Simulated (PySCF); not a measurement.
**Finite-field polarisability of Ta²⁺ (tantalum, charge +2)**

[Xe] 4f14 5d3, high-spin 4F determinant. Calculation: PySCF 2.14, in def2-TZVPPD with the def2 core potential (60 electrons); a scalar-relativistic core potential. Frozen: 5s2 5p6. Energy changes in a uniform field (μhartree):

```
axis  F (au)        HF       MP2      CCSD   CCSD(T)
   x   0.004  -102.108  -103.155  -104.193  -104.251
   x   0.008  -408.503  -412.693  -416.845  -417.074
   y   0.004  -102.108  -103.155  -104.193  -104.251
   y   0.008  -408.503  -412.693  -416.845  -417.074
   z   0.004  -102.108  -103.155  -104.193  -104.251
   z   0.008  -408.503  -412.693  -416.845  -417.074
```

Question: Derive α along x at CCSD(T) from the two fields.

Answer: With ΔE = −αF²/2 − γF⁴/24, α = −(16 ΔE(F) − ΔE(2F))/(6F²) = 13.03 bohr³.

Question: And the mean polarisability at each level?

Answer: HF 12.76, MP2 12.89, CCSD 13.02, CCSD(T) 13.03 bohr³.

Spin-orbit coupling, absent here, splits the open shell strongly.
